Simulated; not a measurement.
Values are calculated unless marked as measured or tabulated.
Cf83+, configuration [Ne] 3s2 3p3 (the NIST ground configuration).

Level of theory: scalar-relativistic Kohn-Sham, BLYP, spin-unpolarised, spherical densities, finite nucleus; Fermi nuclear charge, rms radius 5.84 fm (estimated from 0.836 A^(1/3) + 0.57 fm) (a radial shooting solver on a logarithmic mesh with Libxc functionals).

Energy parts (hartree):
part                       energy
total                 -23402.4685
kinetic                29943.9951
electron-nucleus      -54829.1821
Hartree                 1719.2721
exchange-correlation    -236.5537

Orbitals (lengths in bohr, moments of r in powers of bohr; <r^-3> diverges for s and p1/2; r(90%) holds 90 % of the orbital's charge):
[
 {"orbital": "1s", "occ.": "2", "eigenvalue (hartree)": "-5278.699", "r(90%)": "0.0231", "<r>": "0.01239", "<r^-3>": "-"},
 {"orbital": "2s", "occ.": "2", "eigenvalue (hartree)": "-1242.444", "r(90%)": "0.0806", "<r>": "0.05153", "<r^-3>": "-"},
 {"orbital": "2p", "occ.": "6", "eigenvalue (hartree)": "-1063.141", "r(90%)": "0.0797", "<r>": "0.04873", "<r^-3>": "63880"},
 {"orbital": "3s", "occ.": "2", "eigenvalue (hartree)": "-496.9173", "r(90%)": "0.185", "<r>": "0.1264", "<r^-3>": "-"},
 {"orbital": "3p", "occ.": "3", "eigenvalue (hartree)": "-445.6063", "r(90%)": "0.192", "<r>": "0.1291", "<r^-3>": "18710"},
 {"orbital": "3d", "occ.": "0", "eigenvalue (hartree)": "-413.6037", "r(90%)": "0.176", "<r>": "0.1154", "<r^-3>": "2024"},
 {"orbital": "4s", "occ.": "0", "eigenvalue (hartree)": "-263.0141", "r(90%)": "0.339", "<r>": "0.2395", "<r^-3>": "-"}
]

The highest occupied level is 3p at -12125.6 eV. The electron density at the nucleus is 1.145e+07 e/bohr^3 (large components only). Summed over all electrons, <r^2> = 0.1187 bohr^2, which gives a Langevin (diamagnetic) susceptibility term of -0.094 x 10^-6 cm^3/mol. The density falls to 0.001 e/bohr^3 at r = 0.42 bohr.

Time and hardware: the run behind this took 0.06 s (wall time) on one thread (processor not recorded).
